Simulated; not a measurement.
Program: an electronic-structure code. Geometries: PBE0-D4/def2-TZVP. ΔE: electronic, gas phase. CCSD(T)/CBS adds triple-zeta CCSD(T) − MP2 to the extrapolated MP2 energy (def2 sets, frozen cores). This one scheme is used for every species. DFT in def2-TZVPP. Each species was taken in one conformer, which may not be the lowest.

Consider the formal exchange of groups at a B–C bond: `N=CBO` + SiH₄ → `OB[SiH3]` + `C=N`.

```tsv
level	ΔE (kcal/mol)	difference from CCSD(T)/CBS
r2SCAN-D4	10.7	-0.2
PBE	9.2	-1.7
r2SCAN	10.7	-0.2
r2SCANh	10.7	-0.2
BHLYP	11.2	0.3
CAM-B3LYP	11.5	0.6
HF/def2-SVP	13.1	2.2
MP2/def2-QZVPP	12.1	1.2
SCS-MP2/def2-QZVPP	11.7	0.8
HF/CBS(def2)	11.0	0.1
CCSD(T)/CBS	10.9	0
```

Largest T1 diagnostic among the species: 0.014.

Leaving LDA and LC-ωPBE aside and taking each functional with its dispersion term where it has one, the values, not all of them listed here, spread over 2.3 kcal/mol, from PBE-D4 to ωB97M-V. LDA lies +2.7 kcal/mol from PBE without D4. At CCSD(T), def2-SVP lies +2.1 kcal/mol from the extrapolated value and def2-TZVPP +0.1 kcal/mol.

CCSD(T)/CBS has its own doubt, a few kJ/mol and more with outer-core shells, so smaller differences from it don't rank the levels.

Wall times of runs on species here (5 to 8 atoms): CCSD(T)/def2-SVP single point (4 runs), 0.15 to 2.3 s each; PBE0-D4/def2-TZVP vibrational analysis (4 runs), 9 to 78 s each. They ran on 2 threads of Arm Neoverse V1 (where recorded). Some hosts were shared with other jobs. The program was a development build.
